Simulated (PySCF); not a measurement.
Two-component Hartree-Fock for Md(74+) (mendelevium, charge +74)

Start: [Ar] 3d9; 3d3/2 filled at m_j = -3/2, -1/2, +1/2, +3/2; 3d5/2 filled at m_j = -3/2, -1/2, +1/2, +3/2, +5/2. Calculated with PySCF 2.14 in an uncontracted even-tempered set (15 s from 28 bohr⁻², ratio 2.8; 13 p from 37 bohr⁻², ratio 2.8; 8 d from 37 bohr⁻², ratio 2.8; 3 f from 130 bohr⁻², ratio 3): generalised Hartree-Fock with the X2C-1e Hamiltonian and a Gaussian nucleus; one run each with spin-orbit coupling (SO) switched off, then screened by Boettger's factors.

```
spinor shell  electrons  ε, spin-free (eV)  ε, screened SO (eV)  weight of nominal j (screened SO)  rms radius, screened SO (bohr)
       1s1/2          2          -151990.5            -151850.0                              1.000                          0.0131
       2s1/2          2           -33921.4             -33877.4                              1.000                          0.0533
       2p1/2          2           -28298.8             -32966.1                              1.000                          0.0441
       3s1/2          2           -12470.0             -12457.5                              1.000                           0.134
       3p1/2          2           -10890.2             -12063.6                              1.000                           0.126
       3p3/2          4           -10890.2             -10491.9                              1.000                           0.147
       3d3/2          4            -9758.4              -9939.8                              1.000                           0.125
       3d5/2          5            -9758.4              -9634.2                              1.000                           0.130
```

Task: Where does 2p3/2 lie, and what is the 2p spin-orbit splitting (screened SO)?

Result: At -26771.8 eV, 6194.3 eV above 2p1/2.

| quantity | spin-free | screened SO |
| --- | --- | --- |
| E (hartree) | -30051.07956 | -30213.14353 |
| M_J | 5/2 | 5/2 |
| ⟨J²⟩ | 8.750 | 8.750 |
| ⟨L²⟩ | 6.000 | 6.268 |
| ⟨S²⟩ | 0.750 | 1.019 |

Each row is a mean over spinors that exchange with the open shell spreads, by up to 38.638 eV (3p3/2).

Breit and QED terms are absent; they matter most for the inner s and p1/2 levels.

Densities and radii are taken from the X2C orbitals without a picture-change correction, which distorts them close to the nucleus.

Without spin-orbit coupling the j labels of p, d and f shells carry no meaning; the spin-free column gives the mean over the occupied spinors of each nl shell.

Time and hardware: two timed runs behind this needed 8 s of wall time each, on one thread of Arm Neoverse N1. The hosts were shared with other jobs. Work shared with other runs, such as the integrals, isn't counted.
